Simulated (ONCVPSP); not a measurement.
**Scattering properties, ONCV potential for copper**

ONCVPSP 4.0.1 input, shortened (lines: element, Z, core and valence counts, functional; n l f; lmax; l rc ep ncon nbas qcut; lloc lpopt rc5 dvloc0; l nproj debl; icmod fcfact rcfact), PBE, scalar-relativistic:

```
  Cu 29.00    3    5        4      upf
    1    0    2.00
    2    0    2.00
    2    1    6.00
    3    0    2.00
    3    1    6.00
    3    2   10.00
    4    0    0.50
    4    1    0.50
    2
    0    1.25    0.00    4    7   12.70
    1    1.25    0.00    4    7   10.20
    2    1.15    0.00    3    8   15.50
    4    3    0.80   -1.00
    0    2    0.80
    1    3    0.60
    2    3    1.00
    3    5.25    1.30
```

The phase is arctan(r·R′/R) of the radial function R(r), unwrapped; energies in Ha, scanned from -6 to 5 Ha. A pole is an energy at which the radial function vanishes at the test radius. The pseudo phase is shifted by a multiple of π to meet the all-electron one at the reference energy, and phase errors are pseudo minus all-electron; the curves can meet again beyond the range given. Levels narrower than the energy grid can be missing from the lists of poles.

Q: For each channel, where are the poles, and over which energies does the pseudopotential scatter like the atom?

A:

```
channel  radius (bohr)  reference energy (Ha)  poles, all-electron  poles, pseudo  unbroken range about the reference energy with phases within 0.05 rad  phase error 1 Ha above the reference energy (rad)
      s           1.27                  -0.20                -3.72          -3.72                                                        the whole range                                             -0.000
      p           1.27                  -0.05                -2.02          -2.02                                                        the whole range                                             +0.000
      d           1.16                  -0.23                 1.06           1.06                                                        the whole range                                             -0.000
```

Phases in the d channel:

```csv
E (Ha),all-electron,pseudo
-5.96,1.239,1.239
-5.40,1.215,1.215
-4.84,1.185,1.185
-4.28,1.147,1.147
-3.72,1.095,1.095
-3.16,1.023,1.023
-2.60,0.911,0.911
-2.04,0.715,0.715
-1.48,0.327,0.327
-0.92,-0.371,-0.371
-0.36,-0.996,-0.996
0.20,-1.323,-1.323
0.76,-1.502,-1.502
1.32,-1.623,-1.623
1.88,-1.720,-1.720
2.44,-1.813,-1.813
3.00,-1.918,-1.918
3.56,-2.051,-2.051
4.12,-2.246,-2.246
4.68,-2.559,-2.559
```

The ONCVPSP run behind this took 4.2 s of wall time on one thread (processor not recorded).
